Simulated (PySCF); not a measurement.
**Electron correlation in At (astatine, neutral)**

[Xe] 4f14 5d10 6s1 6p5 7s1, high-spin 4P determinant (an excited configuration). Computed with PySCF 2.14 in aug-cc-pwCVTZ-DK3 (11s10p8d5f1g, 125 functions), with scalar relativity by spin-free X2C-1e. Frozen: [Xe] 4f14 5d10; 7 electrons correlated.

| level | correlation energy (mhartree) |
| --- | --- |
| CCSD | -545.52 |
| (T) | -18111.9 |
| CCSD(T) | -18657.4 |

Diagnostics: T1 = 0.12, D1 = 0.4250, largest double amplitude 14.570.

Spin-orbit coupling, absent here, splits the open shell strongly. The outer electron is Rydberg-like, and this basis confines it to a smaller radius and binds it less than a complete one would. T1 exceeds 0.03, a sign that the reference determinant is poor. A double-excitation amplitude exceeds 0.15, a sign of near-degeneracy.

Cost of the coupled-cluster step: about 2.2 core-minutes, for 7 correlated electrons.
